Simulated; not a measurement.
`[CH3][SnH]([F])[Br]` + `COB(N)S` → `[CH3][SnH]([F])[SH]` + `COB(N)Br`  (redistribution)

Calculated with an electronic-structure code (gas phase, PBE0-D4/def2-TZVP geometries, no zero-point term in ΔE). CCSD(T)/CBS is the MP2 limit (def2-TZVPP, def2-QZVPP) plus CCSD(T) − MP2 in def2-TZVPP, frozen cores. DFT in def2-TZVPP. B3LYP here is the variant with VWN-RPA as its local correlation; programs differ in this. Elements past krypton have def2 core potentials. For Br, Sn outer-core shells are correlated without core-valence functions, which leaves a few kJ/mol of doubt a bond. Scalar relativity is left out up to krypton. Each species was taken in one conformer, which may not be the lowest.

| level | ΔE (kJ/mol) |
| --- | --- |
| PBE-D4 | 15.4 |
| B3LYP-D4 | 16.7 |
| ωB97X-V | 16.7 |
| B2PLYP | 14.9 |
| PBE0 | 16.6 |
| CCSD/def2-TZVPP | 12.4 |
| MP2/def2-QZVPP | 11.4 |
| CCSD/CBS(def2) | 15.3 |

Problem. What does CCSD(T)/CBS give? (An estimate is asked.)

Solution. The program gave: +14.3 kJ/mol. The listed levels differ from it by 1.1, 2.4, 2.4, 0.6, 2.3, -1.9, -2.9, 1.0 kJ/mol.

Largest T1 diagnostic among the species: 0.013.

In def2-TZVPP, CCSD(T) changes the Hartree–Fock value by −9.5 kJ/mol (the triples alone add −1.0 kJ/mol) and MP2 changes it by −11.4 kJ/mol.

CCSD(T)/CBS has its own doubt, a few kJ/mol and more with outer-core shells, so smaller differences from it don't rank the levels.

Wall times of runs on species here (8 to 11 atoms): PBE-D4/def2-TZVPP single point (4 runs), 1.7 to 4.1 s each on 2 to 4 threads; PBE0-D4/def2-TZVP vibrational analysis (3 runs), 2.2 to 2.5 min each on 4 threads. They ran on AMD EPYC 7R13 or Arm Neoverse V1 (where recorded). Some hosts were shared, and the program was a development build.
